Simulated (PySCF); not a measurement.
dichloromethane (CH2Cl2), singlet, geometry from GFN2-xTB; MP2/6-31G in PySCF.

A correct input:

Input for PySCF:
```python
from pyscf import gto, scf, mp

mol = gto.M(
    atom='''
C 
Cl 1 1.771539
Cl 1 1.771539 2 111.221637
H  1 1.088825 3 108.387986 2 119.057560
H  1 1.088825 4 112.095011 3 -119.585360
''',
    basis='6-31g',
    charge=0,
    spin=0,
    verbose=3,
)

mf = scf.RHF(mol)
mf.kernel()

pt = mp.MP2(mf)
pt.kernel()
print('E(MP2) = %.10f' % pt.e_tot)
```

It converges to -958.10212 Eh.

Edit:
```diff
 mf = scf.RHF(mol)
-mf.kernel()
+mf.kernel
+print('E =', mf.e_tot)
```

Q: What does the program do after this edit?

A: mf.kernel was named but not called. The script prints E = 0, as no SCF has run by then; the correlated step runs the SCF itself and ends at -958.10212 Eh, so the printed SCF energy alone is wrong.

Edit:
```diff
 mf = scf.RHF(mol)
-mf.kernel()
```

Q: Predict the outcome of the edited job.

A: The SCF wasn't run ahead of the correlated step. The program accepts it and gives the same energy as the correct input, -958.10212 Eh, so here the slip does no harm.

Edit:
```diff
 ''',
-    basis='6-31g',
+    basis='6-3g',
     charge=0,
```

Q: Predict the outcome of the edited job.

A: The basis name is misspelt as 6-3g. The run stops with an error: `pyscf.lib.exceptions.BasisNotFoundError: 6-3g`.

Edit:
```diff
 mf = scf.RHF(mol)
+mf.max_cycle = 2
 mf.kernel()
```

Q: What happens when this is run?

A: max_cycle is too small for the SCF. The run doesn't converge: `SCF not converged.`.
